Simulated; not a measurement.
All-electron atom: Cf3+ in [Rn] 5f8.75 6f0.25 (fractional occupations, a model configuration). Calculated with a radial shooting solver on a logarithmic mesh with Libxc functionals: Dirac Kohn-Sham, BLYP, spin-unpolarised, spherical densities, point nucleus; open shells are shared between the two j in proportion to 2j + 1.

X-ray form factor f0, the Fourier transform of the density (f0(0) = 95):

| sin(theta)/lambda (1/angstrom) | f0 (electrons) |
|---|---|
| 0.05 | 94.025 |
| 0.1 | 91.408 |
| 0.15 | 87.668 |
| 0.2 | 83.254 |
| 0.25 | 78.587 |
| 0.3 | 74.005 |
| 0.4 | 65.792 |
| 0.5 | 59.063 |
| 0.6 | 53.536 |
| 0.8 | 44.883 |
| 1 | 38.366 |
| 1.25 | 32.104 |
| 1.5 | 27.084 |
| 2 | 19.684 |

Timing: the run behind this needed 0.28 s of wall time on one thread (processor not recorded).
